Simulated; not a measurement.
Results of a calculation; reference values are marked as such.
Fr51+, configuration [Kr] (the NIST ground configuration).

Level of theory: Dirac Kohn-Sham, PBE, spin-unpolarised, spherical densities, point nucleus (a radial shooting solver on a logarithmic mesh with Libxc functionals).

Energy parts (hartree):
part                       energy
total                 -22414.7579
kinetic                27109.5264
electron-nucleus      -53492.0467
Hartree                 4291.8856
exchange-correlation    -324.1232

Orbitals (lengths in bohr, moments of r in powers of bohr):
orbital  occ.  eigenvalue (hartree)      <r>       <r^4>
1s1/2       2             -3819.183  0.01479   2.619e-07
2s1/2       2             -779.2085  0.06138  0.00003635
2p1/2       2             -753.7440  0.05006  0.00002114
2p3/2       4             -646.6341  0.05958  0.00003664
3s1/2       2             -263.1649   0.1576    0.001225
3p1/2       2             -251.9758   0.1484    0.001043
3p3/2       4             -226.8434   0.1647    0.001528
3d3/2       4             -209.3646   0.1421   0.0009603
3d5/2       6             -204.0681   0.1470    0.001073
4s1/2       2             -124.2403   0.3165     0.01772
4p1/2       2             -119.3117   0.3118     0.01724
4p3/2       4             -110.9824   0.3354     0.02282
4d3/2       0             -103.4420   0.3217     0.02049
4d5/2       0             -101.6845   0.3282     0.02205
5s1/2       0             -72.07289   0.5372      0.1395

The highest occupied level is 4p3/2 at -3020.0 eV. Summed over all electrons, <r^2> = 1.469 bohr^2, which gives a Langevin (diamagnetic) susceptibility term of -1.16 x 10^-6 cm^3/mol.

The run behind this took 0.14 s of wall time on one thread (processor not recorded).
